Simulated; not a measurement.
Reactions of C2H7BOS, SMILES `CC(S)BO`.

Program: an electronic-structure code. Geometries: PBE0-D4/def2-TZVP. ΔE: electronic, gas phase. CBS: MP2 limit from def2 TZ/QZ plus the TZ coupled-cluster correction, frozen cores. This one scheme is used for every species. DFT in def2-TZVPP. B3LYP here is the variant with VWN-RPA as its local correlation; programs differ in this. def2 core potentials past Kr. For Ga, Te outer-core shells are correlated without core-valence functions, which leaves a few kJ/mol of doubt a bond. Scalar relativity is left out up to krypton. Each species was taken in one conformer, which may not be the lowest. Close contacts that the SMILES don't draw, and that count in the energies: Ga···O 2.21 Å in `OB[NH][GaH2]`.

```csv
reaction,CCSD(T)/CBS(def2) (kJ/mol)
`CC(S)BO` → `COBCS`,?
`CC(S)BO` + `COCF` → `OBOCF` + `CC(C)S`,-176
`CC(S)BO` + H₂Te → `OB[TeH]` + `CCS`,?
`CC(S)BO` + `F[SiH]([SiH3])Cl` → `OB[Si](F)([SiH3])Cl` + `CCS`,26
`CC(S)BO` → `CCB(O)S`,?
`CC(S)BO` + `[NH2][GaH2]` → `OB[NH][GaH2]` + `CCS`,-96
`CC(S)BO` + CH₄ → `CC(C)S` + `BO`,46
`CC(S)BO` + H–F → `OBC(F)S` + CH₄,37
`CC(S)BO` + `NBS` → `OBBS` + `CC(N)S`,207
`CC(S)BO` + H₂O → `CC(O)S` + `BO`,89
```

(1) Fill in the missing values. (Estimate.)

Largest T1 diagnostic: 0.016, for `OBBS`.

Results:

(1) The calculation gave: `CC(S)BO` → `COBCS`: +49.1 kJ/mol; `CC(S)BO` + H₂Te → `OB[TeH]` + `CCS`: -46.9 kJ/mol; `CC(S)BO` → `CCB(O)S`: -117.2 kJ/mol.

Wall-clock times of runs on species here (2 to 12 atoms): PBE0-D4/def2-TZVPP single point (22 runs), 0.15 to 6.5 s each; PBE0-D4/def2-TZVP vibrational analysis (19 runs), 0.8 s to 3.2 min each. They ran on 2 to 4 threads of various AMD EPYC, Arm Neoverse and Intel Xeon processors (where recorded). Some hosts were shared, so the times are rough. The program was a development build.
